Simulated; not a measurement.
Reactions of C₃H₄Cl₂Si (`C#C[Si](C)(Cl)Cl`).

Calculated with an electronic-structure code (gas phase, PBE0-D4/def2-TZVP geometries, no zero-point term in ΔE). CCSD(T)/CBS is the MP2 limit (def2-TZVPP, def2-QZVPP) plus CCSD(T) − MP2 in def2-TZVPP, frozen cores. This one scheme is used for every species. Functionals use def2-TZVPP. def2 core potentials past Kr. For Ge, I outer-core shells are correlated without core-valence functions, which leaves a few kJ/mol of doubt a bond. Scalar relativity is left out up to krypton. Each species was taken in one conformer, which may not be the lowest.

```
                                                                               reaction  HF/CBS(def2) (kJ/mol)  B2PLYP (kJ/mol)  PBE-D4 (kJ/mol)  ωB97X-V (kJ/mol)  CCSD(T)/CBS(def2) (kJ/mol)
                                        `C#C[Si](C)(Cl)Cl` + H₂ → `C#C[SiH](C)Cl` + HCl                     63               78               84                81                          83
`C#C[Si](C)(Cl)Cl` + `[CH3][Al]([NH2])[Cl]` → `C[NH][Al]([CH3])[Cl]` + `C#C[SiH](Cl)Cl`                     92               99               99                99                         103
`C#C[Si](C)(Cl)Cl` + `[CH3][GeH]([SH])[Cl]` → `C[S][GeH]([CH3])[Cl]` + `C#C[SiH](Cl)Cl`                     73               76               76                76                          76
                                     `C#C[Si](C)(Cl)Cl` + CH₄ → `C#C[Si](C)(C)Cl` + HCl                    103              101               97                98                          97
                            `C#C[Si](C)(Cl)Cl` + `CCBCN` → `C[Si](N)(Cl)Cl` + `C#CCBCC`                    -94              -95              -96               -96                         -96
                       `C#C[Si](C)(Cl)Cl` + `COC(=O)O` → `C#COC(=O)OC` + `C[SiH](Cl)Cl`                    157              158              148               154                         167
                                    `C#C[Si](C)(Cl)Cl` + H₂S → `C[Si](S)(Cl)Cl` + `C#C`                    -15              -18              -25               -22                         -22
                                     `C#C[Si](C)(Cl)Cl` + HI → `C[Si](Cl)(Cl)I` + `C#C`                    -37              -39              -46               -43                         -48
                                    `C#C[Si](C)(Cl)Cl` + H–F → `C#C[Si](F)(Cl)Cl` + CH₄                   -156             -142             -126              -135                        -131
                                    `C#C[Si](C)(Cl)Cl` + NH₃ → `C[Si](N)(Cl)Cl` + `C#C`                    -36              -27              -21               -30                         -27
```

Largest T1 diagnostic: 0.014, for `C#COC(=O)OC`.

Wall times of runs on species here (2 to 15 atoms): PBE-D4/def2-TZVPP single point (25 runs), 0.1 to 16 s each on 2 to 4 threads, plus one NVIDIA H100 GPU for 2 of the runs; CCSD(T)/def2-QZVPP single point (9 runs), 0.15 s to 5.9 min each on 2 to 3 threads, plus one NVIDIA H100 GPU for one of the runs; MP2/def2-QZVPP single point (16 runs), 3.7 to 96 s each on 2 to 4 threads, plus one NVIDIA H100 GPU for 2 of the runs; PBE0-D4/def2-TZVP vibrational analysis (22 runs), 0.15 s to 4.8 min each on 2 to 4 threads, plus one NVIDIA H100 GPU for 2 of the runs. They ran on various AMD EPYC, Arm Neoverse and Intel Xeon processors (where recorded). Some hosts and some GPUs were shared, and the program was a development build.
